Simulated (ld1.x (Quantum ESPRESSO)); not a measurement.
**Cutoff test, polonium, TM**

* Element: polonium (Po)
* Generator: ld1.x (Quantum ESPRESSO) 7.5
* Type: norm-conserving Troullier–Martins (Kleinman–Bylander form)
* Functional: PBEsol
* Relativity: scalar-relativistic
* Frozen core: [Xe] 4f14
* Valence charge: 16
* Reference configuration: 5d10 6s1.75 6p4.25
* Partial waves: 6p (bound): rc 2.35 bohr; 5d (bound): rc 1.35 bohr; 6s (bound): rc 1.80 bohr
* Local potential: the s channel
* Core correction: Bessel-smoothed model core inside 1.10 bohr

The pseudo-atom Hamiltonian at the reference potential is diagonalised in spherical Bessel functions j_l(qr) that vanish at 20 bohr, with q² up to the cutoff. All-electron valence levels (Ry): 6p -0.4273, 5d -2.4699, 6s -1.2659.

Q: How do the lowest levels (Ry) of each channel move with the cutoff, and are there ghosts?

A:

```csv
cutoff (Ry),p #1,d #1,s #1,s #2,f #1,f #2,Σ f·Δε (mRy)
8,-0.4096,-0.2059,-1.2043,-0.0404,0.1119,0.2344,22824.1
18,-0.4265,-1.2089,-1.2511,-0.0448,0.1119,0.2343,12639.9
35,-0.4273,-2.3335,-1.2651,-0.0458,0.1119,0.2343,1365.8
55,-0.4273,-2.4682,-1.2657,-0.0459,0.1119,0.2343,18.3
90,-0.4273,-2.4696,-1.2659,-0.0459,0.1119,0.2343,3.4
140,-0.4273,-2.4700,-1.2659,-0.0459,0.1119,0.2343,0.0
400,-0.4273,-2.4700,-1.2659,-0.0459,0.1119,0.2343,0.0
```

Result: no extra level below or beside the all-electron valence levels (p, d, s, f tested); 10 mRy is reached at 80 Ry and 1 mRy at 110 Ry.

Time and hardware: the calculation behind this took 1.8 s of wall time on one thread (processor not recorded).
